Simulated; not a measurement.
All-electron atom: Fl in [Rn] 5f14 6d10 7s2 7p2 (a chosen configuration; the ground configuration is not known).

Calculated with a radial shooting solver on a logarithmic mesh with Libxc functionals: Dirac Kohn-Sham, LDA (Slater exchange, Perdew-Wang correlation), spin-unpolarised, spherical densities, point nucleus; open shells are shared between the two j in proportion to 2j + 1.

Energy parts (hartree):
| part | energy |
|---|---|
| total | -49936.1884 |
| kinetic | 75173.2052 |
| electron-nucleus | -142031.1216 |
| Hartree | 17630.2179 |
| exchange-correlation | -708.4899 |

Orbitals (lengths in bohr, moments of r in powers of bohr; <r^-3> diverges for s and p1/2; r(max) is where P^2 peaks):
| orbital | occ. | eigenvalue (hartree) | <r^2> | <r^-3> | <r> | r(max) | small-component weight |
|---|---|---|---|---|---|---|---|
| 1s1/2 | 2 | -7453.627 | 0.0001295 | - | 0.009367 | 0.004915 | 2.20e-01 |
| 2s1/2 | 2 | -1529.101 | 0.001837 | - | 0.03851 | 0.03311 | 5.44e-02 |
| 2p1/2 | 2 | -1480.885 | 0.001182 | - | 0.02984 | 0.02137 | 5.45e-02 |
| 2p3/2 | 4 | -1036.457 | 0.002336 | 79360 | 0.04371 | 0.03386 | 4.03e-02 |
| 3s1/2 | 2 | -411.0102 | 0.01227 | - | 0.1027 | 0.09597 | 1.91e-02 |
| 3p1/2 | 2 | -389.9276 | 0.01074 | - | 0.09509 | 0.08739 | 1.90e-02 |
| 3p3/2 | 4 | -282.0203 | 0.01676 | 21760 | 0.1198 | 0.1116 | 1.48e-02 |
| 3d3/2 | 4 | -253.1539 | 0.01223 | 3950 | 0.1020 | 0.08413 | 1.47e-02 |
| 3d5/2 | 6 | -235.3196 | 0.01374 | 2584 | 0.1086 | 0.08993 | 1.38e-02 |
| 4s1/2 | 2 | -118.4239 | 0.05528 | - | 0.2207 | 0.2130 | 7.46e-03 |
| 4p1/2 | 2 | -108.5495 | 0.05379 | - | 0.2167 | 0.2079 | 7.34e-03 |
| 4p3/2 | 4 | -77.61327 | 0.07794 | 6428 | 0.2618 | 0.2520 | 5.70e-03 |
| 4d3/2 | 4 | -63.52836 | 0.07369 | 1147 | 0.2529 | 0.2379 | 5.47e-03 |
| 4d5/2 | 6 | -58.68353 | 0.08042 | 721.4 | 0.2645 | 0.2490 | 5.15e-03 |
| 4f5/2 | 6 | -40.20950 | 0.06839 | 197.6 | 0.2435 | 0.2027 | 4.79e-03 |
| 4f7/2 | 8 | -38.77536 | 0.07132 | 178.2 | 0.2490 | 0.2074 | 4.66e-03 |
| 5s1/2 | 2 | -31.34720 | 0.2123 | - | 0.4353 | 0.4234 | 2.86e-03 |
| 5p1/2 | 2 | -26.99308 | 0.2207 | - | 0.4428 | 0.4278 | 2.74e-03 |
| 5p3/2 | 4 | -17.98185 | 0.3160 | 1864 | 0.5305 | 0.5102 | 2.06e-03 |
| 5d3/2 | 4 | -12.01957 | 0.3536 | 302.3 | 0.5586 | 0.5256 | 1.82e-03 |
| 5d5/2 | 6 | -10.77460 | 0.3863 | 185.9 | 0.5841 | 0.5483 | 1.69e-03 |
| 6s1/2 | 2 | -6.00190 | 0.8635 | - | 0.8806 | 0.8332 | 8.77e-04 |
| 6p1/2 | 2 | -4.41829 | 0.9837 | - | 0.9380 | 0.8740 | 7.73e-04 |
| 5f5/2 | 6 | -3.70137 | 0.5161 | 38.60 | 0.6672 | 0.5845 | 1.26e-03 |
| 5f7/2 | 8 | -3.43035 | 0.5410 | 34.19 | 0.6831 | 0.5966 | 1.21e-03 |
| 6p3/2 | 4 | -2.45853 | 1.524 | 379.1 | 1.167 | 1.067 | 5.11e-04 |
| 6d3/2 | 4 | -0.72014 | 2.543 | 40.52 | 1.488 | 1.257 | 3.12e-04 |
| 7s1/2 | 2 | -0.57912 | 5.266 | - | 2.162 | 1.880 | 1.46e-04 |
| 6d5/2 | 6 | -0.56068 | 2.970 | 23.02 | 1.604 | 1.333 | 2.68e-04 |
| 7p1/2 | 0.666667 | -0.25306 | 8.363 | - | 2.696 | 2.207 | 8.96e-05 |
| 7p3/2 | 1.33333 | -0.10005 | 18.16 | 22.79 | 3.947 | 3.096 | 3.77e-05 |

The highest occupied level is 7p3/2 at -2.722 eV. Summed over all electrons, <r^2> = 93.95 bohr^2, which gives a Langevin (diamagnetic) susceptibility term of -74.4 x 10^-6 cm^3/mol.

The run behind this took 0.35 s (wall time) on one thread (processor not recorded).
